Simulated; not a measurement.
A nudged elastic band was laid between two geometries of BFH3N + H4Si (11 atoms, charge 0, multiplicity 1).

Level of theory: RKS B3LYP-D4/def2-SVP.

* movable images: 9
* climbing image: yes
* spring: 5.0 eV/Å²
* optimiser: quadratic models (default)
* start path: through a guess of the saddle point
* force threshold: 0.05 eV/Å
* iteration limit: 60
* end points: relaxed

Initial state:

```xyz
11
Properties=species:S:1:pos:R:3
B 0.084 -0.786 -0.374
H -0.210 -1.943 -0.196
N 1.284 -0.410 -0.972
H 1.971 -1.083 -1.286
H 1.542 0.561 -1.115
F -0.778 0.167 0.025
Si 0.074 2.847 1.383
H 0.470 4.120 2.054
H 1.072 2.557 0.313
H -1.278 3.009 0.786
H 0.081 1.749 2.387
```

Final state:

```xyz
11
Properties=species:S:1:pos:R:3
B 0.704 0.418 -0.222
H -1.321 -0.113 2.316
N 1.537 0.146 -1.308
H 1.693 -0.800 -1.647
H 2.034 0.861 -1.822
F 0.096 -0.627 0.380
Si 0.385 2.307 0.469
H 0.839 2.455 1.886
H 1.139 3.302 -0.359
H -1.064 2.673 0.414
H -1.728 0.164 2.897
```

(1) Which bonds break or form, and what moves?

(2) Give the energies along the band, and the barrier.

(3) What is the geometry of the highest image?

The band took 21 iterations and about 7 core-minutes.

## Answers

(1) Bonds broken: B1–H2, Si7–H11. Bonds formed: B1–Si7, H2–H11. BFH3N + H4Si becomes BFH5NSi + H2.

(2) It converged. The highest image is number 5 of 0 to 10, 2.35 eV above the first end and 1.83 eV above the last; the last end lies 0.52 eV above the first. Neighbouring images differ by up to 1.6 eV, so the band resolves the path poorly. A vibrational analysis at the climbing image gives one clearly imaginary mode, 974i cm⁻¹: a first-order saddle point. The orbitals stay closed-shell, which can raise the energy where a bond breaks towards radicals; this wasn't checked here.

```csv
image,path coordinate (Å),energy (eV),B1–H2 (Å),Si7–H11 (Å),B1–Si7 (Å)
0,0.00,0.00,1.21,1.49,4.04
1,0.98,0.00,1.21,1.49,3.82
2,1.95,0.02,1.21,1.49,3.63
3,2.93,0.10,1.21,1.48,3.32
4,3.90,0.79,1.21,1.51,2.75
5,4.88,2.35,1.36,1.98,2.18
6,6.11,0.95,2.26,2.67,2.04
7,7.35,0.57,2.79,3.59,2.04
8,8.58,0.53,3.03,4.10,2.04
9,9.82,0.52,3.28,4.15,2.04
10,11.05,0.52,3.29,3.87,2.04
```

(3) 
```xyz
11
Properties=species:S:1:pos:R:3:forces:R:3
B 0.094 0.264 0.055 0.01 -0.01 0.00
H -0.063 -0.582 1.110 0.00 0.00 0.00
N 1.474 0.047 -0.372 -0.01 -0.01 -0.02
H 1.697 -0.896 -0.683 0.00 0.01 0.01
H 1.822 0.707 -1.063 0.00 0.00 0.01
F -1.024 0.104 -0.745 0.00 0.00 0.00
Si 0.094 2.310 0.796 0.00 0.00 0.00
H 1.015 2.588 1.936 0.00 0.00 0.00
H 0.629 2.959 -0.439 0.00 0.00 0.00
H -1.254 2.871 1.102 0.00 0.00 0.00
H -0.171 0.418 1.308 0.00 0.00 0.00
```

Time of the run: 3.8 min on 2 threads of Intel(R) Xeon(R) 6975P-C (Granite Rapids) (shared host), peak memory 0.2 GiB.
